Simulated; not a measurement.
Charge is removed step by step from the 7p down level of neutral oganesson, starting from [Rn] 5f14 6d10 7s2 7p(up 3, down 3). All-electron calculation, scalar-relativistic Kohn-Sham, r2SCAN, spin-polarised, spherical densities, finite nucleus; meta-GGA in the generalised Kohn-Sham scheme; Fermi nuclear charge, rms radius 6.14 fm (estimated from 0.836 A^(1/3) + 0.57 fm). Program: a radial shooting solver on a logarithmic mesh with Libxc functionals.

| removed (e) | E - E(0) (eV) | eigenvalue (eV) | E minus straight line (eV) |
|---|---|---|---|
| 0 | 0.000 | -7.402 | 0.000 |
| 0.25 | 2.064 | -9.128 | -0.663 |
| 0.5 | 4.564 | -10.893 | -0.890 |
| 0.75 | 7.509 | -12.691 | -0.671 |
| 1 | 10.907 | -14.516 | 0.000 |

Removing the whole electron costs 10.907 eV by Delta-SCF, against 7.402 eV from minus the eigenvalue at the starting occupation. Slater's transition state (half an electron removed) gives 10.893 eV. Integrating minus the eigenvalue over the occupation (Janak's theorem) gives 10.915 eV. In this scalar-relativistic scheme the density is built from large components alone, so the theorem holds only approximately. The mean slope of the eigenvalue, de/dn, is 7.11 eV per electron.

Run times: 5 timed runs behind this took 0.32 to 0.46 s of wall time each (median 0.35 s), on one thread (processor not recorded).
